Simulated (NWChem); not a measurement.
|  | SMILES | formula | geometry optimised at |
|---|---|---|---|
| A | CB(O)Br | CH4BBrO | B3LYP/6-31G* (spherical d) |
| B | [OH][Ti]([NH2])=[NH] | TiN2H4O | PBE-D3(BJ)/def2-SVP |
| C | [Mg]([Br])[O][SiH3] | MgSiH3OBr | B3LYP/6-31G* (spherical d) |
| D | [NH2][Mg][Cl] | MgNH2Cl | B3LYP/6-31G* (spherical d) |

Task: Rank by dipole moment, lowest first, as NWChem gives it at BLYP/6-31G*. Flexible species stand in one conformer each, which need not be the lowest.

Result: C (0.24 D), B (0.71 D), A (1.09 D), D (2.78 D)
